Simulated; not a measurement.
Calculated with an electronic-structure code (gas phase, PBE0-D4/def2-TZVP geometries, no zero-point term in ΔE). CCSD(T)/CBS adds triple-zeta CCSD(T) − MP2 to the extrapolated MP2 energy (def2 sets, frozen cores). This one scheme is used for every species. DFT in def2-TZVPP. B3LYP here is the variant with VWN-RPA as its local correlation; programs differ in this. For Br outer-core shells are correlated without core-valence functions, which leaves a few kJ/mol of doubt a bond. Scalar relativity is left out up to krypton. One conformer a species, not always the lowest.

`C[SiH](N)Br` + `BO` → `BO[SiH](C)Br` + NH₃  (ligand exchange at the Si–N bond)

Q: Is it downhill or uphill in electronic energy at CCSD(T)/CBS, and by how much? (An estimate is asked.)

A: Computed: Downhill: ΔE = -8.3 kcal/mol.

Q: What do these levels give: PBE-D4, B3LYP-D4, ωB97M-V, B2PLYP, PBE, r2SCAN, PBE0, HF/def2-TZVPP, HF/def2-QZVPP, MP2/def2-QZVPP, SCS-MP2/def2-QZVPP, MP2/CBS(def2)? (An estimate is asked.)

A: the program gave: PBE-D4 -6.2, B3LYP-D4 -8.2, ωB97M-V -7.5, B2PLYP -7.8, PBE -5.8, r2SCAN -7.5, PBE0 -6.3, HF/def2-TZVPP -9.5, HF/def2-QZVPP -9.8, MP2/def2-QZVPP -8.2, SCS-MP2/def2-QZVPP -8.5, MP2/CBS(def2) -8.2 kcal/mol.

Largest T1 diagnostic among the species: 0.014.

In def2-TZVPP, CCSD(T) changes the Hartree–Fock value by +1.4 kcal/mol (the triples alone add +0.2 kcal/mol) and MP2 changes it by +1.5 kcal/mol.

Wall-clock times of runs on species here (4 to 11 atoms): PBE0-D4/def2-TZVPP single point (4 runs), 0.46 to 3 s each; CCSD(T)/def2-TZVPP single point (4 runs), 1.6 s to 3 min each. They ran on 2 to 4 threads of various AMD EPYC, Arm Neoverse and Intel Xeon processors (where recorded). Some hosts were shared, so the times are rough. The program was a development build.
